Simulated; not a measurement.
`F[C@@H]1CO[Si@H]1F`, relaxed with RKS PBE0-D4/def2-TZVP from a PBE-D4/def2-SVP geometry. The force threshold is 0.005 eV/Å; the program also tests the step.

Total charge 0; spin multiplicity 1.

Start:

```xyz
10

F     0.140    1.947    0.639
C    -0.194    0.601    0.664
C     1.012   -0.349    0.429
O     0.629   -1.037   -0.799
Si   -0.821   -0.176   -0.967
F    -2.138   -1.138   -0.858
H    -0.762    0.383    1.594
H     1.176   -1.089    1.241
H     1.940    0.244    0.282
H    -0.982    0.614   -2.225
```

Task: How much energy does the relaxation release, and in how many steps? (Best estimate.)

Result: The calculation gave: 2.21 kcal/mol, in 6 steps.

Task: Which bonds change most? (Best estimate.)

Result: the program gave: Si5–F6 from 1.635 to 1.589 Å; O4–Si5 from 1.694 to 1.651 Å; C2–Si5 from 1.912 to 1.890 Å.

Task: Give the relaxed structure. (Best estimate.)

Result: Computed: 
```xyz
10

F     0.130    1.929    0.627
C    -0.205    0.588    0.661
C     1.000   -0.341    0.427
O     0.605   -1.027   -0.790
Si   -0.809   -0.192   -0.951
F    -2.097   -1.118   -0.861
H    -0.745    0.389    1.588
H     1.162   -1.075    1.220
H     1.912    0.237    0.261
H    -0.954    0.610   -2.183
```

Wall time of a run on this molecule (10 atoms): PBE0-D4/def2-TZVP relaxation, 20 s. It ran on 4 threads of Intel Xeon Platinum 8488C. The host was shared, and the program was a development build.
